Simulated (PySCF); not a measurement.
HSi, charge +1, triplet, geometry from GFN2-xTB of the parent state (a state made from the parent by changing its charge; the spin is typed, not shown lowest); PBE/cc-pVDZ (PySCF).

Here is a job for PySCF.
```python
from pyscf import gto, scf, dft

mol = gto.Mole()
mol.atom = '''
    Si   -0.00000000   -0.00000000   -0.10104690
    H     0.00000000    0.00000000    1.41465662
'''
mol.basis = 'cc-pvdz'
mol.charge = 1
mol.spin = 2
mol.verbose = 4
mol.build()

mf = dft.UKS(mol)
mf.xc = 'pbe'
mf.kernel()
```

What the program printed (banner, timings and long lists left out):

```
PySCF version 2.14.0

[INPUT] verbose = 4
[INPUT] num. atoms = 2
[INPUT] num. electrons = 14
[INPUT] charge = 1
[INPUT] spin (= nelec alpha-beta = 2S) = 2
[INPUT] symmetry False subgroup None
[INPUT] Mole.unit = angstrom
[INPUT] Symbol           X                Y                Z      unit          X                Y                Z       unit  Magmom
[INPUT]  1 Si     0.000000000000   0.000000000000  -0.101046900000 AA    0.000000000000   0.000000000000  -0.190950966736 Bohr   0.0
[INPUT]  2 H      0.000000000000   0.000000000000   1.414656620000 AA    0.000000000000   0.000000000000   2.673313572103 Bohr   0.0

nuclear repulsion = 4.88781668388551
number of shells = 8
number of NR pGTOs = 48
number of NR cGTOs = 23
basis = cc-pvdz
ecp = {}

******** <class 'pyscf.dft.uks.UKS'> ********
method = UKS
initial guess = minao
damping factor = 0
level_shift factor = 0
DIIS = <class 'pyscf.scf.diis.CDIIS'>
diis_start_cycle = 1
diis_space = 8
diis_damp = 0
SCF conv_tol = 1e-09
SCF conv_tol_grad = None
SCF max_cycles = 50
direct_scf = True
direct_scf_tol = 1e-13
number electrons alpha = 8  beta = 6
XC library pyscf.dft.libxc version 7.1.2
    S. Lehtola, C. Steigemann, M. J. T. Oliveira, and M. A. L. Marques,  SoftwareX 7, 1–5 (2018)
XC functionals = pbe
    J. P. Perdew, K. Burke, and M. Ernzerhof,  Phys. Rev. Lett. 77, 3865 (1996)
    J. P. Perdew, K. Burke, and M. Ernzerhof,  Phys. Rev. Lett. 78, 1396 (1997)
    J. P. Perdew, K. Burke, and M. Ernzerhof,  Phys. Rev. Lett. 77, 3865 (1996)
    J. P. Perdew, K. Burke, and M. Ernzerhof,  Phys. Rev. Lett. 78, 1396 (1997)
radial grids:
    Treutler-Ahlrichs [JCP 102, 346 (1995); DOI:10.1063/1.469408] (M4) radial grids

becke partition: Becke, JCP 88, 2547 (1988); DOI:10.1063/1.454033
pruning grids: <function nwchem_prune>
grids dens level: 3
symmetrized grids: False
atomic radii adjust function: <function treutler_atomic_radii_adjust>
small_rho_cutoff = 0
Set gradient conv threshold to 3.16228e-05
tot grids = 28992
init E= -289.744396027144

cycle= 1 E= -289.432607352693  delta_E= 0.312  |g|= 0.156  |ddm|= 0.865

cycle= 2 E= -289.453005909333  delta_E= -0.0204  |g|= 0.0882  |ddm|= 0.574

cycle= 3 E= -289.459722956823  delta_E= -0.00672  |g|= 0.0308  |ddm|= 0.193

cycle= 4 E= -289.460838473194  delta_E= -0.00112  |g|= 0.0039  |ddm|= 0.05

cycle= 5 E= -289.460860261425  delta_E= -2.18e-05  |g|= 0.000629  |ddm|= 0.007

cycle= 6 E= -289.460860801329  delta_E= -5.4e-07  |g|= 6.5e-05  |ddm|= 0.00119

cycle= 7 E= -289.460860807102  delta_E= -5.77e-09  |g|= 1.38e-05  |ddm|= 0.000137

cycle= 8 E= -289.46086080738  delta_E= -2.79e-10  |g|= 2.33e-06  |ddm|= 3.14e-05

Extra cycle  E= -289.460860807387  delta_E= -6.42e-12  |g|= 1.41e-06  |ddm|= 6.28e-06
converged SCF energy = -289.460860807387  <S^2> = 2.0030361  2S+1 = 3.0020234
```
